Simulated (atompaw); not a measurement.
**Scattering properties, PAW (atompaw) potential for strontium**

| Property | Result |
| --- | --- |
| Element | Sr (Z = 38) |
| Generator | atompaw 4.2.0.5 |
| Type | PAW |
| Functional | PBEsol |
| Relativity | scalar-relativistic |
| Frozen core | [Ar] 3d10 |
| Valence charge | 10 |
| Reference configuration | 4s2 4p6 4d0 5s1 5p1 |
| Partial waves | 4s (bound): rc 2.30 bohr; 5s (bound): rc 3.00 bohr; 4p (bound): rc 1.70 bohr; 5p (bound): rc 3.00 bohr; 4d (bound, empty): rc 3.00 bohr; 4d channel at 1.9 Ry: rc 3.00 bohr |
| Local potential | troulliermartins scheme with l = 3 at 0 Ry, radius 3.00 bohr |
| Core correction | smooth core density matched at 2.50 bohr |
| Augmentation charge | sinc compensation charge, radius 2.80 bohr; PAW radius 3.00 bohr; waves and projectors: modrrkj vanderbiltortho |

The phase is arctan(r·u′/u) with u = r·R(r), unwrapped; energies in Ry, scanned from -5 to 5 Ry. A pole is an energy at which the radial function vanishes at the test radius. The pseudo phase is shifted by a multiple of π to meet the all-electron one at the reference energy, and phase errors are pseudo minus all-electron; the curves can meet again beyond the range given. Levels narrower than the energy grid can be missing from the lists of poles.

```tsv
channel	radius (bohr)	reference energy (Ry)	poles, all-electron	poles, pseudo	unbroken range about the reference energy with phases within 0.05 rad	phase error 1 Ry above the reference energy (rad)
s	3.00	-0.31	-3.05, 2.23	-3.05, 2.17	below 3.6	-0.001
p	3.00	-0.13	-1.64, 3.25	-1.64	below 0.0	+0.479
d	3.00	-0.16	0.50	0.44	below 1.2	-0.033
```

Phases in the p channel:

```
E (Ry)  all-electron  pseudo
 -5.00         1.409   1.408
 -4.52         1.399   1.397
 -4.04         1.386   1.383
 -3.56         1.368   1.365
 -3.08         1.343   1.339
 -2.60         1.297   1.292
 -2.12         1.133   1.125
 -1.64        -1.574  -1.576
 -1.16        -1.773  -1.778
 -0.68        -1.865  -1.870
 -0.20        -1.989  -1.990
  0.28        -2.260  -2.184
  0.76        -3.120  -2.730
  1.24        -4.126  -3.708
  1.72        -4.449  -4.225
  2.20        -4.580  -4.427
  2.68        -4.654  -4.528
  3.16        -4.705  -4.588
  3.64        -4.746  -4.628
  4.12        -4.785  -4.657
  4.60        -4.828  -4.680
```

The atompaw run behind this took 5.2 s of wall time on one thread (processor not recorded).
